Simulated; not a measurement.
All-electron atom: As+ in [Ar] 3d10 4s2 4p2.

All-electron calculation, Dirac Kohn-Sham, PBE, spin-unpolarised, spherical densities, point nucleus; open shells are shared between the two j in proportion to 2j + 1; speed of light set to 205.554 atomic units (1.5 times the physical value, a model run). Program: a radial shooting solver on a logarithmic mesh with Libxc functionals.

Energy parts (hartree):
| part | energy |
|---|---|
| total | -2246.26748 |
| kinetic | 2267.44117 |
| electron-nucleus | -5383.53684 |
| Hartree | 952.66280 |
| exchange-correlation | -82.83461 |

Orbitals (lengths in bohr, moments of r in powers of bohr; <r^-3> diverges for s and p1/2):
orbital      occ.  eigenvalue (hartree)     <r^2>   <1/r>  <r^-3>      <r>
1s1/2           2             -427.2683  0.002839   32.92       -  0.04599
2s1/2           2             -54.16324   0.04947   7.272       -   0.2048
2p1/2           2             -48.45394   0.03837   7.241       -   0.1770
2p3/2           4             -47.86792   0.03902   7.149    1051   0.1786
3s1/2           2              -7.21883    0.4208   2.357       -   0.6043
3p1/2           2              -5.29548    0.4467   2.236       -   0.6165
3p3/2           4              -5.21529    0.4534   2.213   144.8   0.6212
3d3/2           4              -1.88078    0.5741   1.916   17.12   0.6743
3d5/2           6              -1.86880    0.5776   1.910   16.89   0.6763
4s1/2           2              -0.84792     4.093  0.6944       -    1.892
4p1/2    0.666667              -0.49423     6.166  0.5636       -    2.306
4p3/2     1.33333              -0.48887     6.254  0.5591   9.737    2.323

The highest occupied level is 4p3/2 at -13.303 eV. The density falls to 0.001 e/bohr^3 at r = 3.97 bohr.

Timing: the run behind this took 0.15 s of wall time on one thread (processor not recorded).
